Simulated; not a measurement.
```yaml
crystal:
  periodic: [false, false, false]
  atoms:
    - {symbol: C, position_ang: [0.284240, 1.917008, 0.137099]}
    - {symbol: O, position_ang: [0.548212, 0.710748, 0.792967]}
    - {symbol: Zn, position_ang: [0.056255, -0.900115, 0.254107]}
    - {symbol: N, position_ang: [-0.326358, -2.637085, -0.079509]}
    - {symbol: H, position_ang: [0.726041, 1.962764, -0.868483]}
    - {symbol: H, position_ang: [0.718460, 2.737570, 0.720006]}
    - {symbol: H, position_ang: [-0.790919, 2.122685, 0.036377]}
    - {symbol: H, position_ang: [0.091110, -3.031151, -0.911583]}
    - {symbol: H, position_ang: [-1.307041, -2.882424, -0.080991]}
basis:
  gaussian: {orbitals: 6-31G, final_grid: {core_spheres: 8, valence_spheres: 7, degree: 23}}
hamiltonian: {xc: {name: B3LYP-D3}}
scf: {lower_state_search: full}
```

```sh
$ dft run in.yaml --threads 4 --pin off --events-out ev --progress --plain --max-ram 10444MiB
```

Question: How does the program answer? (Estimate.)

Answer: Computed: The input was rejected before any iteration.
```
Error: YAML parse error: error: line 15 column 19: hamiltonian.xc: no functional is named "B3LYP-D3"; the names, which are not case-sensitive, are SVWN5, SPW92, PBE, PBE0, PBEsol, revPBE, revPBE0, RPBE, rPW86-PBE, HSE06, wPBEh, LC-wPBE, HISS, HF, BLYP, B3LYP, B3LYP5, BHLYP, CAM-B3LYP, r2SCAN, r2SCANh, r2SCAN0, r2SCAN50, B97, wB97, wB97X, wB97X-V, B97M-V, wB97M-V, B2PLYP, B2GP-PLYP, PBE0-DH, PBE-QIDH
13 | basis:
14 |   gaussian: {orbitals: 6-31G, final_grid: {core_spheres: 8, valence_spheres: 7, deg…
15 | hamiltonian: {xc: {name: B3LYP-D3}}
16 | scf: {lower_state_search: full}
```

HSE06 is defined as in plane-wave codes.
